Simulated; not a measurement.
Complexes of Ta with 0 d electrons: PBE0-D4/def2-SVP single points on relaxed structures, gas phase. Core potentials for Ta, no spin–orbit coupling. Binding counts from free atoms in the multiplicity of their measured ground term, without zero-point energy. Names give formal oxidation states. The structures are stationary points that may keep the symmetry of their start.

| species | atoms | state | geometry | HOMO (eV) | LUMO (eV) | gap (eV) | binding per atom (eV) | point group (within 0.1 Å) |
| --- | --- | --- | --- | --- | --- | --- | --- | --- |
| TaSCl3 | 5 | singlet | r2SCAN-D4/def2-SVP | -8.40 | -2.99 | 5.40 | 4.09 | C3v |
| TaSeCl3 | 5 | singlet | r2SCAN-D4/def2-SVP | -7.91 | -3.03 | 4.88 | 3.95 | C3v |
| TaOCl3 (TaCl3O) | 5 | singlet | PBE-D4/def2-SVP | -9.79 | -2.90 | 6.89 | 4.50 | C3v |
| TaCpOCl2 (C5H5Cl2OTa) | 14 | singlet | PBE-D4/def2-SVP | -7.88 | -2.40 | 5.48 | 5.03 | – |
| Ta(NH)F3 (TaNF3H) | 6 | singlet | r2SCAN-D4/def2-SVP | -8.55 | -1.16 | 7.39 | 4.83 | C3v |
| TaCp(OMe)4 (C9H17O4Ta) | 31 | singlet | PBE0-D4/def2-SVP | -6.90 | -1.20 | 5.70 | 4.55 | – |
| TaCl2Me3 (C3H9Cl2Ta) | 15 | singlet | PBE0-D4/def2-SVP | -8.25 | -2.39 | 5.86 | 3.92 | – |

The gap (eV) runs from 4.88 (TaSeCl3) to 7.39 (Ta(NH)F3).

Cost: 25 of the runs behind this (inputs of 5 to 31 atoms) took 1.6 s to 3.3 min of wall time each (median 9.5 s), on 2 to 4 threads of various Arm Neoverse processors. The hosts were shared, and the program was a development build.
